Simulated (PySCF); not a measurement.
Basis set benchmark on one molecule

Molecule: `[BH3-][PH+](C)C`, C$_{2}$H$_{10}$BP.

Bonds (- single, = double, # triple, : aromatic): B1-P2 1.906 Å, P2-C3 1.821 Å, P2-C4 1.821 Å. B1 carries H5, H6, H7; P2 carries H8; C3 carries H9, H10, H11; C4 carries H12, H13, H14. Formal charges: B1 -1, P2 +1.

Geometry PBE0-D3(BJ)/def2-SVP throughout; GIAO in PySCF 2.14.0 with density-fitted response routines, gas phase, one conformer, non-relativistic; equivalent atoms averaged; functional PBE0.

Reference values (measured; O. Kühl, Phosphorus-31 NMR Spectroscopy, Springer 2008, chapter 6 (publisher's sample)): δ(P2) = -30.8 ppm vs 85 % H3PO4. Computed shifts are taken against H3PO4, calculated as an isolated molecule at each level.

Task: How do the basis sets STO-3G, 6-31G, 6-31G*, def2-SVP, 6-311+G(2d,p), def2-TZVP perform against the reference? Times are CPU seconds on 1 thread of an x86-64 server CPU, shared host.

Result: 
```csv
basis set,functions,P2,abs. error P,core-s
STO-3G,34,-86.6,55.8,5.5
6-31G,60,-108.8,78.0,11
6-31G*,80,-32.3,1.5,12
def2-SVP,110,-50.4,19.6,16
"6-311+G(2d,p)",176,-43.1,12.3,28
def2-TZVP,190,-39.2,8.4,35
```

For $^{31}$P the closest is 6-31G* (1.5 ppm) and the furthest 6-31G (78.0 ppm). Where a smaller basis beats a larger one, errors probably cancel. One molecule is a small sample, and vibrational and solvent effects are absent from the calculation.

A small basis that lands close on one nucleus may do so by chance; judge by the trend and by all nuclei.
